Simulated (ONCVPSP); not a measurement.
Plane-wave convergence, ONCV potential for neodymium

ONCVPSP 4.0.1 input, shortened (lines: element, Z, core and valence counts, functional; n l f; lmax; l rc ep ncon nbas qcut; lloc lpopt rc5 dvloc0; l nproj debl; icmod fcfact rcfact), revPBE, scalar-relativistic:

```
  Nd 60.00    9    4  -102130      upf
    1    0    2.00
    2    0    2.00
    2    1    6.00
    3    0    2.00
    3    1    6.00
    3    2   10.00
    4    0    2.00
    4    1    6.00
    4    2   10.00
    4    3    4.00
    5    0    2.00
    5    1    6.00
    6    0    2.00
    3
    0    2.80    0.00    4    8    4.40
    1    1.75    0.00    3    7    5.40
    2    2.65    0.19    5   10    4.10
    3    0.95    0.00    4    9   21.60
    4    1    0.60    2.00
    0    2    1.80
    1    2    1.40
    2    1    0.90
    3    2    2.70
    0    0.00    0.00
```

In the d channel the program set the typed energies aside and used 0.050 Ha.

Q: For each optimised wave give the share of its norm inside rc, the residual kinetic energy above qcut (Ha) and the cutoffs (Ha) for errors of 10, 1, 0.1 and 0.01 mHa per electron.

A:

| wave | norm inside rc | residual KE | 10 mHa | 1 mHa | 0.1 mHa | 0.01 mHa |
| --- | --- | --- | --- | --- | --- | --- |
| 5s | 0.987 | 6.7e-07 | 2.3 | 4.3 | 6.8 | 8.3 |
| 6s | 0.118 | 2.8e-06 | 1.8 | 4.8 | 7.3 | 9.0 |
| 5p | 0.566 | 2.8e-04 | 8.3 | 12.6 | 31.2 | 72.8 |
| p projector 2 | 0.142 | 3.3e-04 | 7.9 | 12.9 | 21.3 | 50.7 |
| d projector 1 | 0.073 | 8.6e-06 | 3.1 | 5.1 | 6.8 | 8.6 |
| 4f | 0.515 | 1.4e-04 | 144.3 | 173.2 | 495.9 | not reached |
| f projector 2 | 0.057 | 3.7e-08 | 125.7 | 156.6 | 181.2 | 200.0 |

The occupied waves need 173 Ha and 496 Ha for 1 and 0.1 mHa. Note: ghosts flagged at negative energy: s at -538.2 eV, p at -262.3 eV, d at -79.1 eV; GHOST(+) flagged for s at 29.8 eV. A true bound ghost makes a file unfit for plane-wave use. Tests left out (the all-electron energies of this program are off by 10 to 40 meV for near-neutral 4f atoms).

Timing: the ONCVPSP run behind this took 7.4 s (wall time) on one thread (processor not recorded).
